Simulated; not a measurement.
The numbers below are computed, except where a source is named.
The lawrencium ion Lr102+, configuration 1s1.

Level of theory: non-relativistic Kohn-Sham, LB94 model potential, spin-polarised, spherical densities, point nucleus; open shells are filled with parallel spins first (spin-orbit coupling, left out, can overturn this in heavy ions); relativity is left out, which matters for an element this heavy (a radial shooting solver on a logarithmic mesh with Libxc functionals).

Energy parts (Ry):
part                   energy
kinetic            10602.1271
electron-nucleus  -21211.1257
Hartree               64.3498
(The LB94 potential has no energy functional, so no total or exchange-correlation energy is given.)

Orbitals (lengths in bohr, moments of r in powers of bohr; <r^-3> diverges for s and p1/2; r(max) is where P^2 peaks):
orbital  occ.  eigenvalue (Ry)      <r^2>       <r^4>  <r^-3>    r(max)
1s up       1        -10590.94  0.0002830   2.003e-07       -  0.009711
2s up       0        -2644.264   0.003967  0.00002570       -   0.05088
2p up       0        -2643.403   0.002835  0.00001501   45390   0.03887

The highest occupied level is 1s up at -144097 eV. The density falls to 0.001 e/bohr^3 at r = 0.10 bohr.

Cost: the calculation behind this took 0.04 s (wall time) on one thread (processor not recorded).
